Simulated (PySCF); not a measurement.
Intended: H2BClF2O (SMILES FB(F)Cl.O), singlet, at a GFN2-xTB geometry, LC-WPBE/6-31G, TDA in PySCF.

PySCF was given this input:
```python
from pyscf import gto, scf, dft, tdscf

mol = gto.M(
    atom='''
B     0.23473785    0.04079648    0.24010257
F     1.50646615   -0.35490125    0.07552885
F    -0.06024322    0.36063891    1.50859213
Cl   -0.51771766    0.96800932   -1.04863556
O    -0.57505132   -1.59191385    0.16761570
H    -0.91772013   -1.75162512    1.05843999
H     0.12963532   -2.22484375   -0.03016275
''',
    basis='6-31g',
    verbose=4,
)

mf = dft.RKS(mol)
mf.xc = 'lc_wpbe'
mf.kernel()
td = mf.TDA()
td.nstates = 5
td.max_cycle = 1
td.kernel()
td.analyze()
```

The log (banner, timings and long lists left out):

```
eigh lindep = 1e-12
eigh level_shift = 0
eigh max_cycle = 1

TD-SCF states [0, 1, 2, 3, 4] not converged.
Excitation energies (eV)
[10.37763692 10.43990569 11.42175119 12.82859394 12.84426014]

** Singlet excitation energies and oscillator strengths **
Excited State   1:     10.37764 eV    119.47 nm  f=0.0009
      25 -> 26       -0.70703
Excited State   2:     10.43991 eV    118.76 nm  f=0.0300
      24 -> 26        0.70660
Excited State   3:     11.42175 eV    108.55 nm  f=0.1104
      23 -> 26        0.70529
Excited State   4:     12.82859 eV     96.65 nm  f=0.0031
      24 -> 27        0.12467
      25 -> 27        0.69467
Excited State   5:     12.84426 eV     96.53 nm  f=0.0076
      24 -> 27       -0.69598
      25 -> 27        0.12412

** Transition electric dipole moments (AU) **
state          X           Y           Z        Dip. S.      Osc.
  1         0.0388     -0.0079     -0.0459      0.0037      0.0009
  2         0.0540     -0.2833      0.1852      0.1175      0.0300
  3         0.0255      0.5754     -0.2503      0.3944      0.1104
  4        -0.0488      0.0746     -0.0453      0.0100      0.0031
  5         0.0905     -0.0200     -0.1246      0.0241      0.0076

** Transition velocity dipole moments (imaginary part, AU) **
state          X           Y           Z        Dip. S.      Osc.
  1         0.0100     -0.0018     -0.0120      0.0002      0.0004
  2         0.0111     -0.0807      0.0470      0.0088      0.0154
  3         0.0113      0.1962     -0.0822      0.0454      0.0721
  4        -0.0198      0.0204     -0.0107      0.0009      0.0013
  5         0.0378     -0.0122     -0.0489      0.0040      0.0056

** Transition magnetic dipole moments (imaginary part, AU) **
state          X           Y           Z
  1         0.0588      0.0746      0.0456
  2         0.1924     -0.0766     -0.1728
  3         0.0001      0.0004      0.0028
  4         0.0151     -0.0113      0.0639
  5        -0.1478      0.0990     -0.1728
```

Problem. What went wrong, and how is it mended?

Solution. td.max_cycle is too small. The run doesn't converge: `TD-SCF states [0, 1, 2, 3, 4] not converged.`. Mend: leave the default.
```diff
 td.nstates = 5
-td.max_cycle = 1
 td.kernel()
```
In the mended run all five states converge, the lowest at 9.97 eV (10.38 eV unconverged). The ground-state SCF energy is -760.90599 Eh in both runs.
